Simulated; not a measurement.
The numbers below are computed, except where a source is named.
Lu III, configuration [Xe] 4f14 6s1.

Code: a radial shooting solver on a logarithmic mesh with Libxc functionals. Model: Dirac Kohn-Sham, PBE, spin-unpolarised, spherical densities, finite nucleus; Fermi nuclear charge, rms radius 5.37 fm.

Energy parts (eV):
total: -396700.69
kinetic: 442057.53
electron-nucleus: -985226.08
Hartree: 154676.29
exchange-correlation: -8208.43

Orbitals (lengths in bohr, moments of r in powers of bohr; <r^-3> diverges for s and p1/2):
orbital  occ.  eigenvalue (eV)      <r>  <r^-3>
1s1/2       2        -63160.87  0.01932       -
2s1/2       2        -10759.61  0.08125       -
2p1/2       2        -10272.01  0.06740       -
2p3/2       4        -9154.533  0.07502   14150
3s1/2       2        -2451.538   0.2122       -
3p1/2       2        -2235.477   0.2020       -
3p3/2       4        -1997.120   0.2162    3144
3d3/2       4        -1629.841   0.1898   539.7
3d5/2       6        -1577.799   0.1942   465.5
4s1/2       2        -501.7902   0.4779       -
4p1/2       2        -413.7513   0.4850       -
4p3/2       4        -359.5403   0.5177   715.0
4d3/2       4        -214.6920   0.5410   106.0
4d5/2       6        -204.7971   0.5525   89.59
4f5/2       6         -27.6925   0.7115   14.33
4f7/2       8         -26.1664   0.7264   13.62
5s1/2       2         -78.2133    1.169       -
5p1/2       2         -53.7628    1.305       -
5p3/2       4         -46.7568    1.412   90.52
6s1/2       1         -17.5740    3.061       -

The highest occupied level is 6s1/2 at -17.574 eV. For comparison, the ionisation energy in NIST's Atomic Spectra Database is 20.959 eV (measured). In exact Kohn-Sham theory the highest level is minus the ionisation energy, but local and semilocal functionals leave it too shallow, through self-interaction and a potential that decays too fast; potentials with the right tail come closer. The electron density at the nucleus is 1.111e+06 e/bohr^3. Summed over all electrons, <r^2> = 42.72 bohr^2, which gives a Langevin (diamagnetic) susceptibility term of -33.8 x 10^-6 cm^3/mol.

Beside tabulated values, note that spin-unpolarised runs miss the spin-polarisation part of the exchange energy of open shells.

Timing: the calculation behind this took 0.22 s (wall time) on one thread (processor not recorded).
